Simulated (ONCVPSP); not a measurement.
## LDA (Perdew-Wang 92) ONCV dataset for Be (Z = 4), scalar-relativistic all-electron reference.

ONCVPSP 4.0.1 was run on this input:

```
# ATOM AND REFERENCE CONFIGURATION
# atsym  z   nc   nv     iexc    psfile
  Be 4.00    1    1  -001012      upf
#
#   n    l    f
    1    0    2.00
    2    0    1.75
#
# PSEUDOPOTENTIAL AND OPTIMIZATION
# lmax
    2
#
#   l,   rc,      ep,       ncon, nbas, qcut
    0    1.90    0.00    3    6    3.20
    1    1.60    0.32    4    7    5.60
    2    1.95    0.07    4    9    5.50
#
# LOCAL POTENTIAL
# lloc, lpopt,  rc(5),   dvloc0
    4    5    1.55    6.00
#
# VANDERBILT-KLEINMAN-BYLANDER PROJECTORs
# l, nproj, debl
    0    2    1.00
    1    2    3.70
    2    2    1.20
#
# MODEL CORE CHARGE
# icmod, fcfact, rcfact
    3    5.25    1.20
#
# LOG DERIVATIVE ANALYSIS
# epsh1, epsh2, depsh
   -2.00    5.00    0.02
#
# OUTPUT GRID
# rlmax, drl
    6.00    0.01
#
# TEST CONFIGURATIONS
# ncnf
    4
# nvcnf
#   n    l    f
    1
    2    0    2.00
#
    1
    2    0    1.00
#
    1
    2    0    1.50
#
    2
    2    0    1.00
    2    1    1.00
#
```

Command:

```bash
oncvpsp.x < Be.dat > Be.out
```

Resulting log (shortened: citation, most of the input echo, consistency checks and plot data are left out):

```
ONCVPSP  (Optimized Norm-Conservinng Vanderbilt PSeudopotential)
scalar-relativistic version 4.0.1

#   n    l    f        energy (Ha)
    1    0    2.00    -3.9507237E+00
    2    0    1.75    -2.7489662E-01

Reference configufation results
  iterations    23
  all-electron total energy (Ha)   -1.43892959D+01

Begin loop to  construct optimized pseudo wave functions
and semi-local pseudopoentials for all angular momenta

   Wellstate for l =  0  n =  3
     eigenvalue =   0.7251
     asymptotic potential =   1.2251
     half-point radius =  3.6627

Calculating optimized projector #   1

 for l=   0

    Fraction of norm inside rc  0.312626
    Optimizing pswf for qcut=   3.19 a_B^-1,  ecut=   5.10 Ha
    Residual kinetic energy error=  7.93D-04 Ha

    Energy error per electron        Cutoff
         Ha          eV             Ha
         0.01000     0.27211        1.88
         0.00100     0.02721        4.94
         0.00010     0.00272       20.94
         0.00001     0.00027       36.79

Calculating optimized projector #   2

 for l=   0

    Fraction of norm inside rc  0.242460
    Optimizing pswf for qcut=   3.19 a_B^-1,  ecut=   5.10 Ha
    Residual kinetic energy error=  3.64D-03 Ha

    Energy error per electron        Cutoff
         Ha          eV             Ha
         0.01000     0.27211        4.22
         0.00100     0.02721        6.23
         0.00010     0.00272       17.69
         0.00001     0.00027       38.29

WARNING wellstate: moderately localized bound state found for n= 2 l=  1
WARNING scattering state with energy  0.05000000
WARNING will be used for the first projector

   Wellstate for l =  1  n =  3
     eigenvalue =   0.0500
     asymptotic potential =   0.5500
     half-point radius = 15.9686

   Wellstate for l =  1  n =  5
     eigenvalue =   3.7500
     asymptotic potential =   4.2500
     half-point radius =  3.5936

Calculating optimized projector #   1

 for l=   1

    Fraction of norm inside rc  0.066435
    Optimizing pswf for qcut=   5.60 a_B^-1,  ecut=  15.67 Ha
    Residual kinetic energy error=  4.06D-05 Ha

    Energy error per electron        Cutoff
         Ha          eV             Ha
         0.01000     0.27211        4.09
         0.00100     0.02721        9.21
         0.00010     0.00272       13.83
         0.00001     0.00027       31.72

Calculating optimized projector #   2

 for l=   1

    Fraction of norm inside rc  0.104480
    Optimizing pswf for qcut=   5.60 a_B^-1,  ecut=  15.67 Ha
    Residual kinetic energy error=  5.47D-03 Ha

    Energy error per electron        Cutoff
         Ha          eV             Ha
         0.01000     0.27211       13.98
         0.00100     0.02721       21.97
         0.00010     0.00272       66.47
         0.00001     0.00027       78.77

   Wellstate for l =  2  n =  3
     eigenvalue =   0.0700
     asymptotic potential =   0.5700
     half-point radius = 13.5401

   Wellstate for l =  2  n =  4
     eigenvalue =   1.2700
     asymptotic potential =   1.7700
     half-point radius =  4.2474

Calculating optimized projector #   1

 for l=   2

    Fraction of norm inside rc  0.007598
    Optimizing pswf for qcut=   5.49 a_B^-1,  ecut=  15.09 Ha
    Residual kinetic energy error=  4.04D-08 Ha

    Energy error per electron        Cutoff
         Ha          eV             Ha
         0.01000     0.27211        0.64
         0.00100     0.02721        1.67
         0.00010     0.00272        3.78
         0.00001     0.00027        7.18

Calculating optimized projector #   2

 for l=   2

    Fraction of norm inside rc  0.209328
    Optimizing pswf for qcut=   5.49 a_B^-1,  ecut=  15.09 Ha
    Residual kinetic energy error=  8.87D-06 Ha

    Energy error per electron        Cutoff
         Ha          eV             Ha
         0.01000     0.27211        4.22
         0.00100     0.02721        8.29
         0.00010     0.00272       11.65
         0.00001     0.00027       14.91

Construct Vanderbilt / Kleinmman-Bylander projectors

B matrix Hermiticity error, ll=   0
   1   2    2.4874E-05

  Orthonormal projector coefficients -2.0666E+00  7.4697E-01

B matrix Hermiticity error, ll=   1
   1   2   -1.9650E-05

  Orthonormal projector coefficients -6.9977E+00 -2.6128E+00

B matrix Hermiticity error, ll=   2
   1   2    3.2363E-06

  Orthonormal projector coefficients -4.2071E+00 -7.7719E-01

Model core correction analysis
  based on d2Exc/dn_idn_j

d2excae - all-electron derivatives

   -5.156657D-02

d2excps - pseudofunction derivatives with no core correction

   -5.487577D-02

rms 2nd derivative error    3.309204E-03

rmatch, rhocmatch    1.0395    0.2480

Teter function model core charge with specified parameters

d2excps - pseudofunction derivatives with core correction

   -5.268167D-02

rms 2nd derivative error    1.115109E-03

Pseudoatom total energy   -0.940146

Diagnostic tests using Vanderbilt-Kleinman-Bylander pseudopotentials
  1 or more projectors used as specified by nproj input data

   l    rcore       rmatch      e in        delta e   norm test  slope test

   0   1.9019978   1.9597466  -0.2748966   0.0000186   1.0000379   0.9977228
   0   1.9019978   1.9597466   0.7251034   0.0000365   1.0000816   1.0000816

   1   1.6086685   1.6575111   0.0500000   0.0000014   1.0000187   1.0000187
   1   1.6086685   1.6575111   3.7500000   0.0000628   1.0000427   1.0000427

   2   1.9597466   2.0192487   0.0700000   0.0000034   1.0000197   1.0000197
   2   1.9597466   2.0192487   1.2700000   0.0000110   1.0000533   1.0000533

 Testing for bound ghosts
   n   l    E NL Schr. Eq   E Basis Diag.   E Cutoff

   1   0       -0.274878       -0.264401     34.49

   2   1       -0.141436       -0.093292     85.35

 Testing for highly-localized positive-energy ghosts
       l    <radius>/rc     E Basis Diag.   E Cutoff

Test configuration 0

   n   l     f        eae           eps        diff
   1   0  2.0000   -3.95072371
   2   0  1.7500   -0.27489662   -0.27487802    1.86D-05

    Total energies and differences
      AE_ref= -1.43892959D+01  AE_tst= -1.43892959D+01  dif=  0.00D+00
      PS_ref= -9.40145711D-01  PS_tst= -9.40145711D-01  dif=  0.00D+00
      PSP excitation error=  0.00D+00

Test configuration 1

   n   l     f        eae           eps        diff
   1   0  2.0000   -3.85671908
   2   0  2.0000   -0.20580353   -0.20583887   -3.53D-05

    Total energies and differences
      AE_ref= -1.43892959D+01  AE_tst= -1.44493013D+01  dif= -6.00D-02
      PS_ref= -9.40145711D-01  PS_tst= -1.00015471D+00  dif= -6.00D-02
      PSP excitation error=  3.67D-06

Test configuration 2

   n   l     f        eae           eps        diff
   1   0  2.0000   -4.27849389
   2   0  1.0000   -0.50128149   -0.50063329    6.48D-04

    Total energies and differences
      AE_ref= -1.43892959D+01  AE_tst= -1.40997026D+01  dif=  2.90D-01
      PS_ref= -9.40145711D-01  PS_tst= -6.50743191D-01  dif=  2.89D-01
      PSP excitation error=  1.91D-04

Test configuration 3

   n   l     f        eae           eps        diff
   1   0  2.0000   -4.05262691
   2   0  1.5000   -0.34761241   -0.34747999    1.32D-04

    Total energies and differences
      AE_ref= -1.43892959D+01  AE_tst= -1.43115522D+01  dif=  7.77D-02
      PS_ref= -9.40145711D-01  PS_tst= -8.62418720D-01  dif=  7.77D-02
      PSP excitation error=  1.68D-05

Test configuration 4

   n   l     f        eae           eps        diff
   1   0  2.0000   -3.90463869
   2   0  1.0000   -0.22548965   -0.22541440    7.53D-05
   2   1  1.0000   -0.09554447   -0.09563581   -9.13D-05

    Total energies and differences
      AE_ref= -1.43892959D+01  AE_tst= -1.43200155D+01  dif=  6.93D-02
      PS_ref= -9.40145711D-01  PS_tst= -8.70949006D-01  dif=  6.92D-02
      PSP excitation error=  8.38D-05
```

The run took about 2.6 s on one core of a shared server CPU.
